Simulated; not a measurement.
Removal energies from the astatine ion At13+, [Xe] 4f14 5d4, by Delta-SCF beside the eigenvalue of the level emptied. Calculated with a radial shooting solver on a logarithmic mesh with Libxc functionals: scalar-relativistic Kohn-Sham, PBE, spin-polarised, spherical densities, finite nucleus; Fermi nuclear charge, rms radius of each element as measured or else 0.836 A^(1/3) + 0.57 fm. Open shells are filled with parallel spins first.

[
 {"removed from": "5d", "final configuration": "[Xe] 4f14 5d3", "Delta-SCF (eV)": "263.61", "-eigenvalue (eV)": "252.48"},
 {"removed from": "5p", "final configuration": "[Kr] 4d10 4f14 5s2 5p5 5d4", "Delta-SCF (eV)": "345.91", "-eigenvalue (eV)": "333.84"},
 {"removed from": "5s", "final configuration": "[Kr] 4d10 4f14 5s1 5p6 5d4", "Delta-SCF (eV)": "421.42", "-eigenvalue (eV)": "408.23"},
 {"removed from": "4f", "final configuration": "[Xe] 4f13 5d4", "Delta-SCF (eV)": "449.69", "-eigenvalue (eV)": "428.23"}
]

Time and hardware: 5 timed runs behind this took 0.29 to 0.32 s of wall time each (median 0.29 s), on one thread (processor not recorded).
